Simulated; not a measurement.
The gradient vanishes at this geometry of H3S2Si (charge +1) (point group Cs).

```xyz
6

S      1.3273    -0.9146    -0.1950
S      2.5817     0.4685     0.1681
Si    -0.7749     0.0149    -0.0126
H     -0.7143     1.0843    -1.0449
H     -1.6547    -1.1428    -0.3128
H     -0.7652     0.4897     1.3972
```
Charge +1, spin multiplicity 1.

Task: A frequency calculation with PBE/def2-TZVP, restricted follows. What does it show?

Result: First-order saddle, 74i cm⁻¹. Harmonic wavenumbers (cm⁻¹): 74i, 148, 350, 471, 535, 687, 790, 868, 873, 2183, 2222, 2243. The lowest imaginary mode moves mainly H6, H4, H5. Stepping along it and relaxing lowers the energy by 0.50 kcal/mol: the bonds are kept (that point against this one: another conformation, H–Si–S–S torsions 0/122° against 60/180°), and the point group is then Cs (minimum). Another start of this set ends 53.7 kcal/mol lower than the final point ([H]/[S+]=[SiH]\S; C2v).
